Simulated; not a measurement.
The numbers below are computed, except where a source is named.
Species: Db38+. Configuration: [Kr] 4d10 4f14 5s2 5p(1/2: 2, 3/2: 3) (not the ground configuration). Code: a radial shooting solver on a logarithmic mesh with Libxc functionals. Model: Dirac Kohn-Sham, relativistic LDA (MacDonald-Vosko exchange, VWN5 correlation), spin-unpolarised, spherical densities, finite nucleus; Fermi nuclear charge, rms radius 5.96 fm (estimated from 0.836 A^(1/3) + 0.57 fm).

Unscreened Slater integrals over Kohn-Sham orbitals (eV). Large and small components are both included.

integral          value
F0(5p3/2,5p3/2)  44.460
F2(5p3/2,5p3/2)  23.730
F0(5p3/2,5p1/2)  46.720
G2(5p3/2,5p1/2)  22.395
F0(5p3/2,5s1/2)  46.932
G1(5p3/2,5s1/2)  28.888
F0(5p3/2,4f7/2)  54.458
F2(5p3/2,4f7/2)  17.858
G2(5p3/2,4f7/2)  5.0769
G4(5p3/2,4f7/2)  4.8977
F0(5p1/2,5p1/2)  49.644
F0(5p1/2,5s1/2)  49.905
G1(5p1/2,5s1/2)  34.202
F0(5p1/2,4f7/2)  59.468
G4(5p1/2,4f7/2)  6.5314
F0(5s1/2,5s1/2)  50.182
F0(5s1/2,4f7/2)  59.909
G3(5s1/2,4f7/2)  6.9890
F0(4f7/2,4f7/2)  89.629
F2(4f7/2,4f7/2)  47.329
F4(4f7/2,4f7/2)  30.842
F6(4f7/2,4f7/2)  22.551

Run time: the run behind this took 0.17 s of wall time on one thread (processor not recorded).
